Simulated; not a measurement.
Ge2+, configuration [Ar] 3d10 4s2.

Method: Dirac Kohn-Sham, B86b exchange with PBE correlation, spin-unpolarised, spherical densities, point nucleus; computed with a radial shooting solver on a logarithmic mesh with Libxc functionals.

Energy parts (eV):
part                       energy
total                  -57102.634
kinetic                 58314.656
electron-nucleus      -137205.076
Hartree                 23950.960
exchange-correlation    -2163.175

Orbitals (lengths in bohr, moments of r in powers of bohr; r(max) is where P^2 peaks):
orbital  occ.  eigenvalue (eV)   r(max)      <r>
1s1/2       2        -10980.22  0.03072  0.04699
2s1/2       2        -1391.514   0.1761   0.2098
2p1/2       2        -1239.926   0.1392   0.1812
2p3/2       4        -1208.037   0.1421   0.1848
3s1/2       2        -188.4631   0.5424   0.6240
3p1/2       2        -138.4801   0.5375   0.6396
3p3/2       4        -134.2023   0.5460   0.6503
3d3/2       4         -49.5746   0.5020   0.7286
3d5/2       6         -48.9869   0.5048   0.7337
4s1/2       2         -29.3000    1.671    1.940

The highest occupied level is 4s1/2 at -29.300 eV. Summed over all electrons, <r^2> = 19.61 bohr^2, which gives a Langevin (diamagnetic) susceptibility term of -15.5 x 10^-6 cm^3/mol.

Time and hardware: the run behind this took 0.11 s of wall time on one thread of Intel Xeon Platinum 8488C. The host was shared with other jobs, which can slow a run.
